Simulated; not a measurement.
Gas-phase electronic energies from the program, PBE0-D4/def2-TZVP geometries. CBS: MP2 limit from def2 TZ/QZ plus the TZ coupled-cluster correction, frozen cores. This one scheme is used for every species. One conformer a species, not always the lowest.

Consider the β-hydride elimination: `B[SiH](F)CC` → `B[SiH2]F` + `C=C`.

| species | MP2/def2-TZVPP energy (Eh) |
| --- | --- |
| `B[SiH](F)CC` | -494.40580 |
| `B[SiH2]F` | -415.94712 |
| `C=C` | -78.40049 |

**Question.** Work out ΔE.

**Answer.** ΔE = (-415.94712) + (-78.40049) − (-494.40580) = 0.05819 Eh = +36.5 kcal/mol. CCSD(T)/CBS gives +34.2 kcal/mol.

Largest T1 diagnostic among the species: 0.012.

In def2-TZVPP, CCSD(T) changes the Hartree–Fock value by +6.9 kcal/mol (the triples alone add +0.3 kcal/mol) and MP2 changes it by +9.8 kcal/mol. From PBE to PBE0 (25 % exact exchange), in def2-TZVPP and without D4, ΔE moves by +2.5 kcal/mol.

Wall times of runs on species here: PBE0-D4/def2-TZVP vibrational analysis (2 runs), 12 to 31 s each. They ran on 2 threads of AMD EPYC 7R13 or Intel Xeon Platinum 8488C. Shared hosts; development build.
